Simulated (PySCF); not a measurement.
An excited-state job on `CC[O][GaH2-][AsH3+]`.

Method: TDDFT PBE0/def2-SVPD, vertical, gas phase, core orbitals frozen in the response (PySCF 2.14.0, density-fitted response routines). Geometry: GFN2-xTB. The command runs a driver script over a list of jobs; the input below is this job's line of settings and its coordinates in Å.

Command:
```bash
OMP_NUM_THREADS=1 python probes_run.py task.json out
```

Input:
```
{"job": {"kind": "uv", "xc": "PBE0", "basis": "def2-SVPD", "nstates": 6, "ntriplets": 2}, "charge": 0, "multiplicity": 1}
C      2.055035    -0.165853    -1.098190
C      1.414707     0.705021    -0.025397
O      0.378130     0.029699     0.642631
Ga    -0.553012    -1.351618     1.079375
As    -2.715869     0.260874     0.385022
H      1.303735    -0.455720    -1.832294
H      2.857824     0.372054    -1.597095
H      2.456383    -1.069309    -0.637990
H      2.172233     1.007092     0.709209
H      0.999392     1.613475    -0.483523
H     -0.733041    -2.541268     0.099972
H     -0.777043    -1.445065     2.600460
H     -2.330543     0.748833    -0.969374
H     -4.138676     0.708927     0.135961
H     -2.393670     1.590850     0.969320
```

Q: What does the run print?

A: 
```
coarse grid: 55008 points
cycle   1  E = -4316.6931510911  dE = -9.838e-01  |g| = 8.693e-01  |ddm| = 5.706e+00
cycle   2  E = -4316.2259009940  dE =  4.673e-01  |g| = 1.727e+00  |ddm| = 4.123e+00
cycle   3  E = -4316.8126942939  dE = -5.868e-01  |g| = 2.398e-01  |ddm| = 2.737e+00
cycle   4  E = -4316.8228077341  dE = -1.011e-02  |g| = 7.128e-02  |ddm| = 3.557e-01
cycle   5  E = -4316.8234676461  dE = -6.599e-04  |g| = 1.555e-02  |ddm| = 1.482e-01
cycle   6  E = -4316.8235054914  dE = -3.785e-05  |g| = 3.945e-03  |ddm| = 3.362e-02
cycle   7  E = -4316.8235088788  dE = -3.387e-06  |g| = 8.377e-04  |ddm| = 6.546e-03
final grid: 113712 points
cycle   8  E = -4316.8235803540  dE = -9.109e-08  |g| = 8.637e-04  |ddm| = 9.562e-03
cycle   9  E = -4316.8235803081  dE =  4.592e-08  |g| = 9.673e-04  |ddm| = 2.279e-03
cycle  10  E = -4316.8235805183  dE = -2.102e-07  |g| = 8.457e-05  |ddm| = 1.263e-03
cycle  11  E = -4316.8235805195  dE = -1.237e-09  |g| = 2.038e-05  |ddm| = 1.687e-04
cycle  12  E = -4316.8235805196  dE = -8.549e-11  |g| = 6.030e-06  |ddm| = 3.278e-05
converged SCF energy = -4316.8235805196

Static polarisability (au): isotropic 95.952, principal 83.847 93.616 110.394

Singlet excitations
state   eV       nm        f      main configurations
  1   5.1102    242.6   0.01236   H->L 0.95
  2   5.8424    212.2   0.16586   H-1->L 0.92
  3   5.9559    208.2   0.01237   H->L+1 0.89
  4   6.2470    198.5   0.02276   H->L+2 0.97
  5   6.3867    194.1   0.00802   H-1->L+1 0.93
  6   6.4064    193.5   0.00269   H->L+3 0.88

Triplet excitations (Tamm-Dancoff, eV): 4.8193 5.1266
```

The SCF starts on a coarse grid where the log names one; the energy can jump when the final grid takes over, and dE then counts from the start density on the new grid. H and L stand for HOMO and LUMO; the number after each pair is its weight.

Q: Which computed singlet has the largest oscillator strength, and what do all of them sum to?

A: State 2 at 5.84 eV (212 nm), f = 0.166; the 6 states sum to 0.224.

Q: Give the mean polarisability as a volume in Å³, and the ratio of the largest to the smallest principal value.

A: 95.952 au × 0.148185 = 14.22 Å³; 110.394/83.847 = 1.32.

Summary of the converged run: HOMO -7.07 eV, LUMO -0.74 eV; lowest singlet 5.11 eV; lowest triplet 4.82 eV (Tamm–Dancoff); mean polarisability 96.0 au.

 Relativistic effects, spin–orbit coupling among them, are left out although an element past zinc is present.

Rough CPU time on one thread of a shared machine: about 90 s.

One conformer stands for the species.
Labels such as C1 count atoms from 1, the log's own numbers from 0.

The TDDFT PBE0/def2-SVPD run behind this (15 atoms in its input) needed 1.9 min (wall time) on one thread (processor not recorded).
